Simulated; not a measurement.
**Ligand exchange: C3H8Cd + CHClF2 → C2H5CdCl + C2H4F2**

Species: C3H8Cd `C[CH2][Cd][CH3]`, singlet; CHClF2 (difluorochloromethane) `FC(F)Cl`, singlet; C2H5CdCl `C[CH2][Cd][Cl]`, singlet; C2H4F2 (1,1-difluoroethane) `CC(F)F`, singlet. The partners trade CH3 for Cl: Cd–CH3 and C–Cl bonds give way to Cd–Cl and C–CH3.

Shapes, held fixed at every level: PBE0-D4/def2-TZVP. Programs: an electronic-structure code. Electronic energies: no zero-point or thermal term.

```csv
level,kind,ΔE (kJ/mol),less CCSD(T)/def2-TZVPP,core time (sum over the molecules)
HF/def2-SVP,Hartree–Fock,-257.5,-61.3,–
B3LYP-D4/def2-TZVPP,global hybrid,-201.7,-5.5,49 s
BHLYP-D4/def2-TZVPP,global hybrid,-219.6,-23.4,36 s
PBE0-D4/def2-TZVPP,global hybrid,-199.3,-3.1,33 s
CCSD(T)/def2-SVP,coupled cluster or CI,-211.1,-14.9,1.8 min
CCSD/def2-SVP,coupled cluster or CI,-216.5,-20.3,–
CCSD(T)/def2-TZVPP,coupled cluster or CI,-196.2,0.0,49 min
```

The highest level, CCSD(T)/def2-TZVPP, gives ΔE = -196.2 kJ/mol; the levels span -257.5 to -196.2. The column of differences is taken from that level and isn't an error. No measured value is set beside it here. For atoms past krypton def2 sets carry core potentials with scalar relativity. Outer-core shells of Cd are correlated, in sets that cover them unevenly. CCSD(T)/def2-TZVPP lies outside the range of all other levels here, so it shouldn't be taken on trust. Core time is wall time times threads, on shared x86 and Arm servers, and rough.

Timing: 23 timed runs behind this (inputs of 5 to 12 atoms) needed 0.95 s to 7.8 min of wall time each (median 3.4 s), on 2 to 4 threads of Arm Neoverse V1 (where recorded). For example: BHLYP-D4/def2-TZVPP single point (4 runs), 1.9 to 3.4 s each; CCSD(T)/def2-TZVPP single point (4 runs), 12 s to 7.8 min each. Each time covers all that its run computed. Some hosts were shared with other jobs. The program was a development build.
